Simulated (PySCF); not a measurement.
C₂H₈BFN₂, singlet, geometry from GFN2-xTB; PBE/6-31G in PySCF.

A correct input:

The PySCF input:
```python
from pyscf import gto, scf, dft

mol = gto.M(
    atom='''
B    -0.173816    0.082634    0.351262
F    -0.324798    0.002971    1.694291
N     0.874943   -0.634764   -0.239592
C     1.829963   -1.468699    0.453860
H     1.023461   -0.599202   -1.234091
H     2.850123   -1.099083    0.310815
H     1.780763   -2.501749    0.096003
H     1.598732   -1.454957    1.515875
N    -1.101557    0.890025   -0.324683
C    -1.218680    1.184524   -1.730766
H    -1.799549    1.351402    0.236936
H    -1.087068    2.254644   -1.921897
H    -2.199718    0.885725   -2.113470
H    -0.455883    0.641535   -2.283735
''',
    basis='6-31g',
    charge=0,
    spin=0,
    verbose=4,
)

mf = dft.RKS(mol)
mf.xc = 'pbe'
mf.kernel()
```

It converges to -314.89273 Eh.

Edit:
```diff
 mf = dft.RKS(mol)
-mf.xc = 'pbe'
+mf.xc = 'pbe,lyp'
 mf.kernel()
```

Q: What does the program do after this edit?

A: The correlation part of another functional was typed. The run ends without an error, but with the wrong result: -314.93149 Eh against -314.89273 Eh for the correct input (-24.32 kcal/mol). Signs: functional in use pbe,lyp in place of pbe.

Edit:
```diff
 mf = dft.RKS(mol)
-mf.xc = 'pbe'
+mf.xc = ',pbe'
 mf.kernel()
```

Q: What happens when this is run?

A: A comma was put ahead of the name, which keeps the correlation part alone. The run ends without an error, but with the wrong result: -275.47348 Eh against -314.89273 Eh for the correct input (39.42 Eh). Signs: functional in use ,pbe in place of pbe.
